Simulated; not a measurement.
Input (wB97X-V/def2-TZVP):

Input:
```yaml
crystal:
  periodic: [false, false, false]
  atoms:
    - {symbol: C, position_ang: [-0.54064325, 1.41468999, -0.48614084]}
    - {symbol: C, position_ang: [-0.43704440, -0.10242480, -0.34212111]}
    - {symbol: C, position_ang: [-1.75089466, -0.70538931, 0.15267295]}
    - {symbol: C, position_ang: [0.71529111, -0.50364509, 0.58175261]}
    - {symbol: N, position_ang: [2.00848974, -0.06949782, 0.05015362]}
    - {symbol: H, position_ang: [0.40885706, 1.84074579, -0.80717247]}
    - {symbol: H, position_ang: [-0.80693659, 1.87040970, 0.47225786]}
    - {symbol: H, position_ang: [-1.31117003, 1.68830424, -1.20997839]}
    - {symbol: H, position_ang: [-0.22181117, -0.52619472, -1.33209148]}
    - {symbol: H, position_ang: [-1.69580570, -1.79451270, 0.21456343]}
    - {symbol: H, position_ang: [-2.57649196, -0.44767404, -0.51323277]}
    - {symbol: H, position_ang: [-1.99918684, -0.32620873, 1.14811052]}
    - {symbol: H, position_ang: [0.66177233, -1.58799044, 0.76016614]}
    - {symbol: H, position_ang: [0.57337133, -0.01794526, 1.55245904]}
    - {symbol: H, position_ang: [2.23725836, -0.58896161, -0.79009123]}
    - {symbol: H, position_ang: [2.75046224, -0.24287219, 0.71695243]}
basis:
  gaussian:
    orbitals: def2-TZVP
hamiltonian:
  xc: {name: wB97X-V}
relax: {f_tol: 0.003, max_steps: 100}
```

End of the output:

```
Atom 2 at    -1.748421    -0.705192     0.151175 Å, force    -0.000274     0.000037     0.000237 eV/Å
Atom 3 at     0.714138    -0.501438     0.581527 Å, force    -0.001468    -0.000627     0.001458 eV/Å
Atom 4 at     2.006215    -0.069257     0.047276 Å, force     0.000612     0.000414    -0.000631 eV/Å
Atom 5 at     0.410355     1.843430    -0.805466 Å, force     0.000643    -0.000014    -0.000186 eV/Å
Atom 6 at    -0.808060     1.863581     0.478829 Å, force    -0.000052    -0.000331    -0.000090 eV/Å
Atom 7 at    -1.314389     1.688919    -1.208635 Å, force    -0.000201    -0.000120    -0.000456 eV/Å
Atom 8 at    -0.217449    -0.528154    -1.338998 Å, force     0.000040     0.000314     0.000939 eV/Å
Atom 9 at    -1.695328    -1.797105     0.210908 Å, force     0.000212    -0.000463    -0.000248 eV/Å
Atom 10 at    -2.577719    -0.442771    -0.512542 Å, force    -0.000354     0.000288    -0.000327 eV/Å
Atom 11 at    -1.990475    -0.325178     1.150814 Å, force     0.000295    -0.000074    -0.000120 eV/Å
Atom 12 at     0.663123    -1.587374     0.764719 Å, force     0.000390    -0.000020    -0.000308 eV/Å
Atom 13 at     0.568362    -0.008442     1.551357 Å, force     0.000348     0.000338    -0.000761 eV/Å
Atom 14 at     2.233815    -0.598688    -0.787747 Å, force     0.000335    -0.000129     0.000158 eV/Å
Atom 15 at     2.746928    -0.240660     0.716759 Å, force     0.000307    -0.000186    -0.000092 eV/Å
Dipole moment:     0.069410    -0.266669     0.035904 e Å
```
